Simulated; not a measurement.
Reactions of `CB[SiH2][SiH2]Cl`.

Computed with an electronic-structure code on PBE0-D4/def2-TZVP structures; ΔE is electronic, products minus reactants. CCSD(T)/CBS adds triple-zeta CCSD(T) − MP2 to the extrapolated MP2 energy (def2 sets, frozen cores). This one scheme is used for every species, atoms too. Open shells (•) are unrestricted, without spin–orbit coupling. Spin–orbit coupling would lower the free atoms: a little for B, C, Cl, Si. For Se outer-core shells are correlated without core-valence functions, so the limit isn't a true one: a few kJ/mol of doubt a bond, and 10 to 20 or more in all where bonds break to atoms. Scalar relativity is left out up to krypton. Each species was taken in one conformer, which may not be the lowest. Close contacts that the SMILES don't draw, and that count in the energies: Cl···B 2.28 Å in `B[SiH2][SiH2]Cl`.

Question: Order these by ΔE at CCSD(T)/CBS, lowest first. (Best estimate.)
A. `CB[SiH2][SiH2]Cl` + `FCS` → `CBSCF` + `[SiH3][SiH2]Cl`
B. `CB[SiH2][SiH2]Cl` + H₂ → `B[SiH2][SiH2]Cl` + CH₄
C. `CB[SiH2][SiH2]Cl` + `C[SeH]` → `C[Se][SiH2]Cl` + `CB[SiH3]`
D. `CB[SiH2][SiH2]Cl` → `CB[SiH2]Cl` + `[SiH2]`
E. `CB[SiH2][SiH2]Cl` + NH₃ → `N[SiH2][SiH2]Cl` + `BC`
F. `CB[SiH2][SiH2]Cl` → B• + C• + Cl• + 8 H• + 2 Si•
G. `CB[SiH2][SiH2]Cl` + `CC(=O)O` → `CBOC(C)=O` + `[SiH3][SiH2]Cl`
H. `CB[SiH2][SiH2]Cl` + H₂ → `[SiH3][SiH2]Cl` + `BC`

Answer: G (-29.3 kcal/mol), A (-25.7 kcal/mol), C (-13.8 kcal/mol), E (-10.6 kcal/mol), H (-5.9 kcal/mol), B (-1.2 kcal/mol), D (+58.9 kcal/mol), F (+1022.8 kcal/mol).

Largest T1 diagnostic: 0.015, for `CC(=O)O`.

Wall times of runs on species here (2 to 13 atoms): PBE0-D4/def2-TZVP relaxation (17 runs), 0.15 s to 1.9 min each; PBE0-D4/def2-TZVP vibrational analysis (15 runs), 0.15 s to 3.5 min each. They ran on 2 to 4 threads of various AMD EPYC, Arm Neoverse and Intel Xeon processors (where recorded). Some hosts were shared, so the times are rough. The program was a development build.
